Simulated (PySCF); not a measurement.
## U⁷³⁺ (uranium, charge +73) across methods

[Ar] 3d1, 2D determinant. Computed with PySCF 2.14 in an even-tempered Gaussian basis (17 s from 24 bohr⁻², ratio 2.5; 13 p from 31 bohr⁻², ratio 2.5; 7 d from 31 bohr⁻², ratio 2.5; 4 f from 110 bohr⁻², ratio 2.7; 3 g from 160 bohr⁻², ratio 2.7), with scalar relativity by spin-free X2C-1e.

| method | E (hartree) | mean ε 3p α (eV) | mean ε 3p β (eV) | mean ε 3d α (eV) | Σ⟨r²⟩ (bohr²) | ⟨S²⟩ |
| --- | --- | --- | --- | --- | --- | --- |
| r2SCAN | -21639.43 | -9781.9 | -9772.2 | -9004.4 | 0.2304 | 0.750 |
| TPSS | -21640.13 | -9774.9 | -9766.4 | -8997.9 | 0.2304 | 0.750 |
| LDA | -21623.39 | -9769.6 | -9761.1 | -8992.1 | 0.2305 | 0.750 |
| B97-3 | -21638.73 | -9797.1 | -9786.5 | -9020.8 | 0.2304 | 0.750 |
| UHF | -21635.89314 | -9861.8 | -9844.3 | -9085.8 | 0.2304 | 0.750 |
| PBE0 | -21639.27 | -9795.5 | -9785.0 | -9019.3 | 0.2304 | 0.750 |
| PBE | -21640.08 | -9772.7 | -9764.4 | -8996.7 | 0.2304 | 0.750 |

Spin-orbit coupling, absent here, splits the open shell strongly.
